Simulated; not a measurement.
Results of a calculation; reference values are marked as such.
The nuclear charge of the californium ion Cf2+ is varied continuously with 96 electrons held in [Rn] 5f10. Level of theory: scalar-relativistic Kohn-Sham, BLYP, spin-polarised, spherical densities, finite nucleus; open shells are filled with parallel spins first (spin-orbit coupling, left out, can overturn this in heavy ions); Fermi nuclear charge, rms radius 5.84 fm (estimated from 0.836 A^(1/3) + 0.57 fm) (a radial shooting solver on a logarithmic mesh with Libxc functionals). By the Hellmann-Feynman theorem dE/dZ = E(electron-nucleus)/Z, the electronic potential at the nucleus (averaged over a nucleus of fixed radius). The scalar-relativistic energy here is not variational (the density holds large components alone), so the two differ by a part that grows with Z.

Z,E (hartree),E(electron-nucleus)/Z (hartree),HOMO,e(HOMO) (eV),<r> HOMO (bohr)
97,-32049.0514,-844.399,5f,-4.450,1.392
97.2,-32220.7021,-847.473,5f,-6.623,1.336
97.4,-32392.9893,-850.551,5f,-8.986,1.293
97.6,-32565.9141,-853.634,5f,-11.506,1.259
97.8,-32739.4778,-856.722,5f,-14.161,1.229
98,-32913.6818,-859.818,5f,-16.937,1.203
98.2,-33088.5277,-862.920,5f,-19.823,1.179
98.4,-33264.0170,-866.030,5f,-22.813,1.158
98.6,-33440.1516,-869.147,5f,-25.901,1.138
98.8,-33616.9331,-872.273,5f,-29.080,1.120
99,-33794.3633,-875.407,5f,-32.348,1.103

The central difference of E at Z = 98 is -872.625 hartree, to compare with the third column; the second derivative is -16 hartree.

Time and hardware: 11 timed runs behind this took 0.44 to 0.47 s of wall time each (median 0.45 s), on one thread (processor not recorded).
